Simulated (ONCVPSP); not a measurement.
**Building the ONCV potential for B (Z = 5) (PBEsol, scalar-relativistic).**

The input file (ONCVPSP 4.0.1):

```
# ATOM AND REFERENCE CONFIGURATION
# atsym  z   nc   nv     iexc    psfile
  B 5.00    1    2  -116133      upf
#
#   n    l    f
    1    0    2.00
    2    0    2.00
    2    1    1.00
#
# PSEUDOPOTENTIAL AND OPTIMIZATION
# lmax
    2
#
#   l,   rc,      ep,       ncon, nbas, qcut
    0    1.20    0.00    5   10    4.80
    1    2.10    0.00    4    8    3.90
    2    2.05    0.22    3    8    5.00
#
# LOCAL POTENTIAL
# lloc, lpopt,  rc(5),   dvloc0
    0    5    1.20    0.00
#
# VANDERBILT-KLEINMAN-BYLANDER PROJECTORs
# l, nproj, debl
    0    0    0.50
    1    2    3.70
    2    2    2.60
#
# MODEL CORE CHARGE
# icmod, fcfact, rcfact
    1    0.25    0.00
#
# LOG DERIVATIVE ANALYSIS
# epsh1, epsh2, depsh
   -2.00    5.00    0.02
#
# OUTPUT GRID
# rlmax, drl
    6.00    0.01
#
# TEST CONFIGURATIONS
# ncnf
    4
# nvcnf
#   n    l    f
    2
    2    0    2.00
    2    1    0.00
#
    2
    2    0    1.00
    2    1    0.00
#
    2
    2    0    2.00
    2    1    0.50
#
    2
    2    0    1.00
    2    1    1.00
#
```

Command:

```bash
oncvpsp.x < B.dat > B.out
```

Resulting log (shortened: citation, most of the input echo, consistency checks and plot data are left out):

```
ONCVPSP  (Optimized Norm-Conservinng Vanderbilt PSeudopotential)
scalar-relativistic version 4.0.1

#   n    l    f        energy (Ha)
    1    0    2.00    -6.5983106E+00
    2    0    2.00    -3.4401757E-01
    2    1    1.00    -1.3065645E-01

Reference configufation results
  iterations    23
  all-electron total energy (Ha)   -2.44697267D+01

Begin loop to  construct optimized pseudo wave functions
and semi-local pseudopoentials for all angular momenta

Calculating optimized projector #   1

 for l=   0

    Fraction of norm inside rc  0.182953
    Optimizing pswf for qcut=   4.79 a_B^-1,  ecut=  11.47 Ha
    Residual kinetic energy error=  1.10D-03 Ha

    Energy error per electron        Cutoff
         Ha          eV             Ha
         0.01000     0.27211        6.77
         0.00100     0.02721       11.66
         0.00010     0.00272       30.26
         0.00001     0.00027       96.20

   Wellstate for l =  1  n =  5
     eigenvalue =   3.5693
     asymptotic potential =   4.0693
     half-point radius =  3.7783

Calculating optimized projector #   1

 for l=   1

    Fraction of norm inside rc  0.518382
    Optimizing pswf for qcut=   3.90 a_B^-1,  ecut=   7.60 Ha
    Residual kinetic energy error=  1.90D-03 Ha

    Energy error per electron        Cutoff
         Ha          eV             Ha
         0.01000     0.27211        5.65
         0.00100     0.02721        9.64
         0.00010     0.00272       41.35
         0.00001     0.00027       48.85

Calculating optimized projector #   2

 for l=   1

    Fraction of norm inside rc  0.190722
    Optimizing pswf for qcut=   3.90 a_B^-1,  ecut=   7.60 Ha
    Residual kinetic energy error=  1.36D-01 Ha

    Energy error per electron        Cutoff
         Ha          eV             Ha
         0.01000     0.27211       19.72
         0.00100     0.02721       56.09
         0.00010     0.00272       64.31
         0.00001     0.00027       83.48

   Wellstate for l =  2  n =  3
     eigenvalue =   0.2200
     asymptotic potential =   0.7200
     half-point radius =  7.8646

   Wellstate for l =  2  n =  5
     eigenvalue =   2.8200
     asymptotic potential =   3.3200
     half-point radius =  3.9739

Calculating optimized projector #   1

 for l=   2

    Fraction of norm inside rc  0.029623
    Optimizing pswf for qcut=   4.99 a_B^-1,  ecut=  12.46 Ha
    Residual kinetic energy error=  3.73D-07 Ha

    Energy error per electron        Cutoff
         Ha          eV             Ha
         0.01000     0.27211        1.15
         0.00100     0.02721        3.13
         0.00010     0.00272        6.14
         0.00001     0.00027        8.94

Calculating optimized projector #   2

 for l=   2

    Fraction of norm inside rc  0.180095
    Optimizing pswf for qcut=   4.99 a_B^-1,  ecut=  12.46 Ha
    Residual kinetic energy error=  6.69D-04 Ha

    Energy error per electron        Cutoff
         Ha          eV             Ha
         0.01000     0.27211        7.73
         0.00100     0.02721       11.81
         0.00010     0.00272       21.65
         0.00001     0.00027       73.01

Construct Vanderbilt / Kleinmman-Bylander projectors

B matrix Hermiticity error, ll=   1
   1   2   -6.5345E-06

  Orthonormal projector coefficients -3.7800E+00 -1.5555E+00

B matrix Hermiticity error, ll=   2
   1   2   -1.6185E-05

  Orthonormal projector coefficients -1.6121E+00 -5.0424E-01

Model core correction analysis
  based on d2Exc/dn_idn_j

d2excae - all-electron derivatives

   -3.755739D-02   -2.841541D-02
   -2.908531D-02   -2.332454D-02

d2excps - pseudofunction derivatives with no core correction

   -3.814925D-02   -3.056546D-02
   -3.123352D-02   -2.533076D-02

rms 2nd derivative error    1.844776E-03

Polynomial model core charge

d2excps - pseudofunction derivatives with core correction

   -3.738519D-02   -3.013133D-02
   -3.079971D-02   -2.492397D-02

rms 2nd derivative error    1.455285E-03

Pseudoatom total energy   -2.579004

Diagnostic tests using Vanderbilt-Kleinman-Bylander pseudopotentials
  1 or more projectors used as specified by nproj input data

   l    rcore       rmatch      e in        delta e   norm test  slope test

   0   1.2071562   1.2438081  -0.3440176  -0.0000013   1.0000017   0.9999967

   1   2.1055991   2.1695296  -0.1306564  -0.0000005   0.9999990   1.0000051
   1   2.1055991   2.1695296   3.5693435   0.0000072   1.0000054   1.0000054

   2   2.0558137   2.1182327   0.2200000  -0.0000195   1.0000041   1.0000041
   2   2.0558137   2.1182327   2.8200000  -0.0000162   1.0001616   1.0001616

 Testing for bound ghosts
   n   l    E NL Schr. Eq   E Basis Diag.   E Cutoff

   2   1       -0.130657       -0.125248     68.02

 Testing for highly-localized positive-energy ghosts
       l    <radius>/rc     E Basis Diag.   E Cutoff

Test configuration 0

   n   l     f        eae           eps        diff
   1   0  2.0000   -6.59831055
   2   0  2.0000   -0.34401757   -0.34401887   -1.31D-06
   2   1  1.0000   -0.13065645   -0.13065697   -5.21D-07

    Total energies and differences
      AE_ref= -2.44697267D+01  AE_tst= -2.44697267D+01  dif=  0.00D+00
      PS_ref= -2.57900396D+00  PS_tst= -2.57900396D+00  dif=  0.00D+00
      PSP excitation error=  0.00D+00

Test configuration 1

   n   l     f        eae           eps        diff
   1   0  2.0000   -7.07542929
   2   0  2.0000   -0.71213256   -0.70942850    2.70D-03

    Total energies and differences
      AE_ref= -2.44697267D+01  AE_tst= -2.41706085D+01  dif=  2.99D-01
      PS_ref= -2.57900396D+00  PS_tst= -2.28138163D+00  dif=  2.98D-01
      PSP excitation error=  1.50D-03

Test configuration 2

   n   l     f        eae           eps        diff
   1   0  2.0000   -7.71810875
   2   0  1.0000   -1.14948505   -1.14359080    5.89D-03

    Total energies and differences
      AE_ref= -2.44697267D+01  AE_tst= -2.32422603D+01  dif=  1.23D+00
      PS_ref= -2.57900396D+00  PS_tst= -1.35718336D+00  dif=  1.22D+00
      PSP excitation error=  5.65D-03

Test configuration 3

   n   l     f        eae           eps        diff
   1   0  2.0000   -6.81220709
   2   0  2.0000   -0.51548085   -0.51490821    5.73D-04
   2   1  0.5000   -0.29434206   -0.29324528    1.10D-03

    Total energies and differences
      AE_ref= -2.44697267D+01  AE_tst= -2.43647926D+01  dif=  1.05D-01
      PS_ref= -2.57900396D+00  PS_tst= -2.47427222D+00  dif=  1.05D-01
      PSP excitation error=  2.02D-04

Test configuration 4

   n   l     f        eae           eps        diff
   1   0  2.0000   -7.09012001
   2   0  1.0000   -0.71594976   -0.71726776   -1.32D-03
   2   1  1.0000   -0.49113128   -0.49028032    8.51D-04

    Total energies and differences
      AE_ref= -2.44697267D+01  AE_tst= -2.39455247D+01  dif=  5.24D-01
      PS_ref= -2.57900396D+00  PS_tst= -2.05425777D+00  dif=  5.25D-01
      PSP excitation error= -5.44D-04
```

The run took about 3.3 s on one core of a shared server CPU.
